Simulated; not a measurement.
Harmonic frequencies (cm⁻¹) at PBE0-D4/def2-TZVP from the program: 133, 212, 232, 279, 292, 414, 579, 629, 704, 904, 920, 940, 943, 1007, 1096, 1116, 1201, 1330, 1374, 1398, 1479, 1490, 2215, 2229, 2239, 2975, 3028, 3098, 3126, 3825.

Each molecule was computed in one conformer, which needn't be the lowest.

(1) Which molecule is it?
A. `CO[SiH2]C`
B. `CC[SiH2]O`
C. `CCO[SiH3]`
D. `CC(O)[SiH3]`

Results:

(1) D.

Wall times of runs on species here: PBE0-D4/def2-TZVP vibrational analysis (4 runs), 65 s to 2.2 min each. They ran on 4 threads of various Arm Neoverse and Intel Xeon processors. Shared hosts; development build.
